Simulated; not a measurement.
Series: H-ended Si nanodots. All species are isolated molecules in the gas phase. Each species was relaxed from one start; no search for lower structures was made at this level. Strings in code marks are SMILES.

Computed with PBE-D3(BJ)/def2-SVP. All candidates: neutral, multiplicity 1.

| Quantity | Result |
|---|---|
| HOMO | -6.78 eV |
| dipole moment | 0.00 D |
| vertical ionisation energy (Delta-SCF) | 8.60 eV |

**Question.** Which member has these values?
A) Si14H20 nanodot `[SiH2]1[SiH]2[SiH2][SiH]3[SiH]4[SiH2][SiH]5[SiH2][SiH]([SiH]14)[SiH]([SiH2]2)[SiH]3[SiH2]5`
B) Si26H32 nanodot
C) Si10H16 nanodot `[SiH2]1[SiH]2[SiH2][SiH]3[SiH2][SiH]1[SiH2][SiH]([SiH2]2)[SiH2]3`

**Answer.** C, Si10H16 nanodot `[SiH2]1[SiH]2[SiH2][SiH]3[SiH2][SiH]1[SiH2][SiH]([SiH2]2)[SiH2]3`. The others give Si26H32 nanodot: -6.16 eV, 0.00 D, 7.50 eV; Si14H20 nanodot `[SiH2]1[SiH]2[SiH2][SiH]3[SiH]4[SiH2][SiH]5[SiH2][SiH]([SiH]14)[SiH]([SiH2]2)[SiH]3[SiH2]5`: -6.34 eV, 0.00 D, 7.99 eV
